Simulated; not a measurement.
Bi V, 79 electrons, occupied as [Xe] 4f14 5d10 6p1 (not the ground configuration). Method: Dirac Kohn-Sham, PBE, spin-unpolarised, spherical densities, finite nucleus; open shells are shared between the two j in proportion to 2j + 1; Fermi nuclear charge, rms radius 5.5211 fm; computed with a radial shooting solver on a logarithmic mesh with Libxc functionals.

Normalised radial functions P(r) = r R(r) (large component), r in bohr:

r            5p3/2    5d3/2
0.0008115   0.0012   0.0000
0.0009447   0.0016   0.0000
0.0011      0.0022   0.0000
0.00128     0.0029   0.0001
0.001479    0.0038   0.0001
0.001721    0.0050   0.0001
0.002004    0.0066   0.0002
0.002314    0.0086   0.0002
0.002694    0.0112   0.0003
0.003137    0.0147   0.0004
0.003651    0.0193   0.0006
0.004217    0.0247   0.0009
0.004909    0.0321   0.0012
0.005715    0.0414   0.0018
0.0066      0.0525   0.0025
0.007684    0.0669   0.0036
0.008945    0.0846   0.0053
0.01041     0.1060   0.0076
0.01203     0.1298   0.0107
0.014       0.1588   0.0154
0.0163      0.1913   0.0220
0.01882     0.2241   0.0306
0.02191     0.2590   0.0429
0.02551     0.2909   0.0596
0.0297      0.3151   0.0817
0.0343      0.3255   0.1085
0.03993     0.3164   0.1435
0.04648     0.2795   0.1854
0.05368     0.2136   0.2300
0.0625      0.1096   0.2791
0.07276    -0.0254   0.3246
0.0847     -0.1774   0.3575
0.09782    -0.3152   0.3668
0.1139     -0.4221   0.3418
0.1326     -0.4541   0.2707
0.1531     -0.3893   0.1566
0.1782     -0.2130  -0.0073
0.2075      0.0504  -0.1959
0.2416      0.3412  -0.3750
0.279       0.5653  -0.4971
0.3248      0.6654  -0.5359
0.3781      0.5709  -0.4561
0.4366      0.3010  -0.2696
0.5083     -0.1175   0.0182
0.5918     -0.5719   0.3497
0.6889     -0.9503   0.6634
0.7956     -1.1615   0.8927
0.9262     -1.1974   1.0259
1.078      -1.0660   1.0368
1.245      -0.8463   0.9492
1.45       -0.5868   0.7869
1.688      -0.3577   0.5933
1.965      -0.1900   0.4053
2.269      -0.0908   0.2559
2.642      -0.0353   0.1400
3.075      -0.0113   0.0667
3.552      -0.0031   0.0286
4.135      -0.0006   0.0097
4.813      -0.0001   0.0027
5.603      0.0000   0.0006
6.471      0.0000   0.0001
7.534      0.0000   0.0000

5p3/2: eigenvalue -131.79 eV, 3 radial nodes at r = 0.0708, 0.202, 0.489 bohr, <r> = 0.972 bohr, 90 % of the charge inside 1.40 bohr. 5d3/2: eigenvalue -70.786 eV, 2 radial nodes at r = 0.177, 0.504 bohr, <r> = 1.18 bohr, 90 % of the charge inside 1.75 bohr.

Cost: the calculation behind this took 0.23 s (wall time) on one thread of Arm Neoverse N1. The host was shared, so the time is rough.
